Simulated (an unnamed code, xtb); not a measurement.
# Ranking isomers of C6H5B2F

4 gas-phase structures of C6H5B2F, from a drawn sample of its isomers (lower ones may exist). Each was relaxed with GFN2-xTB:

A. `C#CB1C=CBC=C1F`, a singlet
B. `C#CC1=CBC=C(F)B1`, a singlet
C. `C#CB1C=CBC(F)=C1`, a singlet
D. `C#CC1=C(F)BC=CB1`, a singlet

Question: Which do you expect lowest at r2SCAN-D4/def2-SVP, and how would the others follow?

Answer: Calculated order at r2SCAN-D4/def2-SVP: C (0.000), A (0.012), B (0.627), D (0.642) eV. Less than 1 kcal/mol parts C and A; B and D, so the order within those pairs means little.

Energies above the lowest of each column, in eV; the last columns are at B3LYP-D3(BJ)/def2-SVP geometries (a dash: not run or not comparable):

```json
{"structure": "C", "GFN2-xTB": "0.156", "HF/STO-3G": "0.004", "r2SCAN-D4/def2-SVP": "0.000", "B3LYP-D3(BJ)/def2-SVP": "0.000", "CCSD(T)/def2-SVP + ΔMP2/def2-TZVPP": "0.000"}
{"structure": "A", "GFN2-xTB": "0.169", "HF/STO-3G": "0.000", "r2SCAN-D4/def2-SVP": "0.012", "B3LYP-D3(BJ)/def2-SVP": "0.012", "CCSD(T)/def2-SVP + ΔMP2/def2-TZVPP": "0.016"}
{"structure": "B", "GFN2-xTB": "0.000", "HF/STO-3G": "0.587", "r2SCAN-D4/def2-SVP": "0.627", "B3LYP-D3(BJ)/def2-SVP": "0.603", "CCSD(T)/def2-SVP + ΔMP2/def2-TZVPP": "–"}
{"structure": "D", "GFN2-xTB": "0.070", "HF/STO-3G": "0.581", "r2SCAN-D4/def2-SVP": "0.642", "B3LYP-D3(BJ)/def2-SVP": "0.632", "CCSD(T)/def2-SVP + ΔMP2/def2-TZVPP": "–"}
```

CCSD(T)/def2-SVP + ΔMP2/def2-TZVPP puts C lowest of those it was run on, with A within 1 kcal/mol; GFN2-xTB picks B. Some further structures that were screened fall inside this span and aren't listed. A keeps a small imaginary mode. Frequencies (GFN2-xTB) were run for A, C alone. ΔMP2 is the change of the MP2 energy from the smaller to the larger basis.

Over these structures GFN2-xTB departs from r2SCAN-D4/def2-SVP by 0.378 eV on average once a common shift is removed. The r2SCAN-D4/def2-SVP energy: about 2.1 s on a shared host (unnamed code, xtb 6.7.1).

Hardware for the timed runs behind this: 4 threads of Arm Neoverse V1. The machines were shared, and the unnamed code was a development build.
